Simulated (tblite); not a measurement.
Species: C4H11ClSi2.
Atom-mapped SMILES: `[CH3:1][Si@H:2]1[CH2:3][Si@@H:4]([CH2:5][Cl:6])[CH2:7]1` (hydrogens: H8, H9, H10 on C1; H11 on Si2; H12, H13 on C3; H14 on Si4; H15, H16 on C5; H17, H18 on C7)

Cartesian coordinates in Å at the GFN2-xTB level; atoms count from 1:
```xyz
18
C4H11ClSi2 angstrom
C      2.3165    1.1246   -0.0314
Si     1.4001   -0.5228    0.1778
C     -0.0748   -0.4367    1.4114
Si    -1.3471   -0.6084   -0.0075
C     -2.2440    1.0406   -0.3669
Cl    -3.3639    1.3873    0.9773
C      0.1184   -0.8767   -1.2134
H      2.9069    1.3566    0.8494
H      1.6237    1.9452   -0.1920
H      2.9925    1.0909   -0.8800
H      2.3477   -1.6174    0.4265
H     -0.1516    0.4693    2.0057
H     -0.0975   -1.2674    2.1101
H     -2.3550   -1.6657    0.0970
H     -1.5646    1.8867   -0.4314
H     -2.8452    1.0113   -1.2717
H      0.1713   -1.8899   -1.5986
H      0.1577   -0.2154   -2.0740
```

Level: GFN2-xTB in tblite, geometry and Hessian alike; calculated harmonic values, unscaled, isolated species. The method is semi-empirical: single wavenumbers can be off by several per cent or more. Modes of hydrogen on silicon can be 10 to 20 % off. One conformer, not necessarily the lowest.

Harmonic wavenumbers (cm⁻¹): 28.2, 52.2, 95.8, 120.5, 152.2, 164.6, 198.5, 220.5, 356.5, 528.5, 545.3, 583.0, 607.7, 610.8, 638.1, 659.4, 669.0, 708.5, 713.5, 738.5, 749.8, 767.7, 808.1, 828.1, 837.5, 910.1, 956.5, 1078.4, 1086.5, 1093.3, 1188.0, 1368.2, 1434.7, 1458.6, 1464.0, 1482.2, 1486.9, 2204.3, 2250.7, 2998.7, 3001.8, 3016.5, 3019.2, 3027.7, 3031.1, 3039.7, 3045.5, 3046.8.

A = 2779, B = 719.1, C = 676.9 MHz; mass 150.009 u (most abundant isotopes); point group C1, symmetry number 1.

Q: Zero-point energy?

A: Half the sum of the wavenumbers: 29536 cm⁻¹ = 353.33 kJ/mol.

Q: Entropy at 350 K, 1 bar (ideal gas, RRHO, classical rotation)?

A: Translation 174.68, rotation 126.91, vibration 165.27: S = 466.9 J/(mol K).

Q: And Cp and H(350 K) − H(0)?

A: Cp = 194.06 J/(mol K), of which vibrations give 160.80 (their classical limit is 48 R = 399.1); H(350 K) − H(0) = 40.61 kJ/mol without the zero-point energy, 28.97 from vibrations.

Q: How do the functions run with temperature in this model?

A: 
```
T (K)  S (J/(mol K))  Cp (J/(mol K))  H − H(0) (kJ/mol)  G − H(0) (kJ/mol)  ln q(vib)
  100          307.7            84.6               5.98             -24.78       2.55
  200          378.4           126.2              16.42             -59.26       5.60
  300          438.6           173.1              31.42            -100.15       8.50
  500          545.0           243.8              73.67            -198.80      14.12
  800          674.3           305.8             156.96            -382.48      21.92
 1000          745.6           333.0             220.97            -524.63      26.63
```

q(vib) and H(0) count from the zero-point level.

Q: Which modes carry the vibrational entropy at 350 K?

A: 28.2 cm⁻¹: 26.24; 52.2 cm⁻¹: 21.13; 95.8 cm⁻¹: 16.12; 120.5 cm⁻¹: 14.24; 152.2 cm⁻¹: 12.35; 164.6 cm⁻¹: 11.72 J/(mol K); the other 42 give 63.49 together.

Hindered rotation and anharmonicity are outside this model. Other conformers, if any are populated, would add a mixing term that is left out. The structure is chiral; the term R ln 2 for an equal mix with its mirror image is left out.

Run time: the GFN2-xTB harmonic vibrations run behind this (18 atoms in its input) took 2.9 s of wall time on one thread of Intel Xeon at 2.5 GHz, with a peak memory of 0.18 GiB. The host was shared, so the time is rough.
